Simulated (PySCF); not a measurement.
Species: Al(SeMe2)F3, C₂H₆AlF₃Se.
Z-matrix (Å and degrees, PBE0-D3(BJ)/def2-SVP geometry), rows numbered from 1:
```
Al
Se  1  2.5148
C   2  1.9435  1   91.76
C   2  1.9433  1   93.41  3   -98.43
H   3  1.0975  2  108.06  1   -42.17
H   3  1.0968  2  109.59  1  -164.71
H   3  1.0978  2  106.49  1    75.82
H   4  1.0974  2  108.03  1    39.29
H   4  1.0969  2  109.52  1   161.75
H   4  1.0979  2  106.72  1   -78.99
F   1  1.6659  2  101.65  3   -66.03
F   1  1.6641  2  103.97  3   169.53
F   1  1.6808  2   95.68  3    51.35
```

Theory: TDDFT B3LYP/def2-SVPD, vertical, gas phase, core orbitals frozen in the response (PySCF). The B3LYP/def2-SVPD calculation is non-relativistic and has no spin–orbit coupling, an omission that weighs most on selenium.

Each state is given a Gaussian of 0.4 eV full width at half maximum, with ε(max) = 2.175×10⁸ f / Δν̃ (Δν̃ the width in cm⁻¹). The width is an assumption, not a result. The curve ends short of the highest state used, and states not computed would add to its high-energy end.

```json
{"E (eV)": "5.46", "ε (L mol⁻¹ cm⁻¹)": "0"}
{"E (eV)": "5.53", "ε (L mol⁻¹ cm⁻¹)": "1"}
{"E (eV)": "5.60", "ε (L mol⁻¹ cm⁻¹)": "3"}
{"E (eV)": "5.67", "ε (L mol⁻¹ cm⁻¹)": "8"}
{"E (eV)": "5.74", "ε (L mol⁻¹ cm⁻¹)": "19"}
{"E (eV)": "5.81", "ε (L mol⁻¹ cm⁻¹)": "38"}
{"E (eV)": "5.88", "ε (L mol⁻¹ cm⁻¹)": "64"}
{"E (eV)": "5.95", "ε (L mol⁻¹ cm⁻¹)": "92"}
{"E (eV)": "6.02", "ε (L mol⁻¹ cm⁻¹)": "111"}
{"E (eV)": "6.09", "ε (L mol⁻¹ cm⁻¹)": "113"}
{"E (eV)": "6.16", "ε (L mol⁻¹ cm⁻¹)": "98"}
{"E (eV)": "6.22", "ε (L mol⁻¹ cm⁻¹)": "76"}
{"E (eV)": "6.29", "ε (L mol⁻¹ cm⁻¹)": "54"}
{"E (eV)": "6.36", "ε (L mol⁻¹ cm⁻¹)": "51"}
{"E (eV)": "6.43", "ε (L mol⁻¹ cm⁻¹)": "103"}
{"E (eV)": "6.50", "ε (L mol⁻¹ cm⁻¹)": "280"}
{"E (eV)": "6.57", "ε (L mol⁻¹ cm⁻¹)": "697"}
{"E (eV)": "6.64", "ε (L mol⁻¹ cm⁻¹)": "1491"}
{"E (eV)": "6.71", "ε (L mol⁻¹ cm⁻¹)": "2707"}
{"E (eV)": "6.78", "ε (L mol⁻¹ cm⁻¹)": "4167"}
{"E (eV)": "6.85", "ε (L mol⁻¹ cm⁻¹)": "5441"}
{"E (eV)": "6.92", "ε (L mol⁻¹ cm⁻¹)": "6028"}
{"E (eV)": "6.98", "ε (L mol⁻¹ cm⁻¹)": "5775"}
{"E (eV)": "7.05", "ε (L mol⁻¹ cm⁻¹)": "4718"}
{"E (eV)": "7.12", "ε (L mol⁻¹ cm⁻¹)": "3272"}
{"E (eV)": "7.19", "ε (L mol⁻¹ cm⁻¹)": "1928"}
{"E (eV)": "7.26", "ε (L mol⁻¹ cm⁻¹)": "969"}
{"E (eV)": "7.33", "ε (L mol⁻¹ cm⁻¹)": "434"}
{"E (eV)": "7.40", "ε (L mol⁻¹ cm⁻¹)": "234"}
{"E (eV)": "7.47", "ε (L mol⁻¹ cm⁻¹)": "297"}
{"E (eV)": "7.54", "ε (L mol⁻¹ cm⁻¹)": "642"}
{"E (eV)": "7.61", "ε (L mol⁻¹ cm⁻¹)": "1363"}
{"E (eV)": "7.68", "ε (L mol⁻¹ cm⁻¹)": "2539"}
{"E (eV)": "7.75", "ε (L mol⁻¹ cm⁻¹)": "4108"}
{"E (eV)": "7.81", "ε (L mol⁻¹ cm⁻¹)": "5545"}
{"E (eV)": "7.88", "ε (L mol⁻¹ cm⁻¹)": "6925"}
{"E (eV)": "7.95", "ε (L mol⁻¹ cm⁻¹)": "7616"}
{"E (eV)": "8.02", "ε (L mol⁻¹ cm⁻¹)": "7587"}
{"E (eV)": "8.09", "ε (L mol⁻¹ cm⁻¹)": "7280"}
{"E (eV)": "8.16", "ε (L mol⁻¹ cm⁻¹)": "7351"}
{"E (eV)": "8.23", "ε (L mol⁻¹ cm⁻¹)": "8198"}
{"E (eV)": "8.30", "ε (L mol⁻¹ cm⁻¹)": "9655"}
{"E (eV)": "8.37", "ε (L mol⁻¹ cm⁻¹)": "11106"}
{"E (eV)": "8.44", "ε (L mol⁻¹ cm⁻¹)": "11904"}
```

Question: Locate the maxima and give the states behind the curve.

Answer: 204 nm (6.06 eV), ε about 110, made up of S1 (100%); 179 nm (6.93 eV), ε about 6000, made up of S2 (62%) and S3 (38%); 155 nm (7.98 eV), ε about 7700, made up of S4 (21%) and S5 (72%) (ε in L mol⁻¹ cm⁻¹; maxima over ε = 5, shares over 10%). At its high-energy end, 8.44 eV, the curve is still rising (ε about 12000, from S6, S7, S10 and S11). The states used: S1 6.06 eV (f 0.0017); S2 6.90 eV (f 0.056); S3 6.97 eV (f 0.035); S4 7.85 eV (f 0.033); S5 7.98 eV (f 0.081); S6 8.34 eV (f 0.047); S7 8.39 eV (f 0.056); S8 8.41 eV (f 0.0041); S9 8.44 eV (f 0.0025); S10 8.53 eV (f 0.039); S11 8.57 eV (f 0.046); S12 8.78 eV (f 0.0001); S13 8.80 eV (f 0.054); S14 8.83 eV (f 0.0016); S15 9.04 eV (f 0.0061).

Question: Coming from long wavelengths, where does ε first pass 100 L mol⁻¹ cm⁻¹?

Answer: At about 207 nm (5.98 eV), 0.09 eV below S1.

Question: On this curve, what absorbance would a 10⁻⁴ mol/L sample give at 193 nm over a 1 cm path?

Answer: 193 nm is 6.424 eV, where ε is about 96 L mol⁻¹ cm⁻¹, so A = ε c l ≈ 0.0096 (Beer–Lambert, with the gas-phase spectrum and the assumed width).

Question: Does any computed singlet lie in the visible range?

Answer: No computed singlet lies in the visible range (380 to 750 nm); the lowest, at 204 nm, stands 2.80 eV above its violet end (3.26 eV).

The run took 70 s wall (with the writing of density and orbital grids) on Arm Neoverse V1, one thread, no GPU, shared host with 32 logical CPUs at a one-minute load of 23, and the process peaked at 0.95 GiB of memory.
